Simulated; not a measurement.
The numbers below are computed, except where a source is named.
Species: Sm III. Configuration: [Xe] 4f4 5d2 (not the ground configuration). Level of theory: non-relativistic Kohn-Sham, r2SCAN, spin-polarised, spherical densities, point nucleus; open shells are filled with parallel spins first (spin-orbit coupling, left out, can overturn this in heavy ions); meta-GGA in the generalised Kohn-Sham scheme; relativity is left out, which matters for an element this heavy (a radial shooting solver on a logarithmic mesh with Libxc functionals).

Unscreened Slater integrals over Kohn-Sham orbitals (cm^-1). They are taken over the spin-up orbitals.

integral,value
"F0(5d,5d)",90520
"F2(5d,5d)",47398
"F4(5d,5d)",31435
"F0(5d,4f)",115530
"F2(5d,4f)",29381
"F4(5d,4f)",14308
"G1(5d,4f)",12446
"G3(5d,4f)",10591
"G5(5d,4f)",8202.5
"F0(5d,5p)",102930
"F2(5d,5p)",51123
"G1(5d,5p)",61415
"G3(5d,5p)",38018
"F0(5d,5s)",106050
"G2(5d,5s)",42636
"F0(4f,4f)",246150
"F2(4f,4f)",118490
"F4(4f,4f)",74661
"F6(4f,4f)",53806
"F0(4f,5p)",149710
"F2(4f,5p)",49998
"G2(4f,5p)",23368
"G4(4f,5p)",18615
"F0(4f,5s)",162320
"G3(4f,5s)",25796
"F0(5p,5p)",123570
"F2(5p,5p)",66864
"F0(5p,5s)",129590
"G1(5p,5s)",89127
"F0(5s,5s)",136800

Derived for the open shells (J is the average intra-shell exchange parameter used in DFT+U). 4f: F4/F2 = 0.630, F6/F2 = 0.454, J = (286 F2 + 195 F4 + 250 F6)/6435 = 9619 cm^-1. 5d: Racah B = F2/49 - 5 F4/441 = 610.9 cm^-1, C = 35 F4/441 = 2495 cm^-1, C/B = 4.08, F4/F2 = 0.663, J = (F2 + F4)/14 = 5631 cm^-1.

Time and hardware: the calculation behind this needed 0.28 s (wall time) on one thread (processor not recorded).
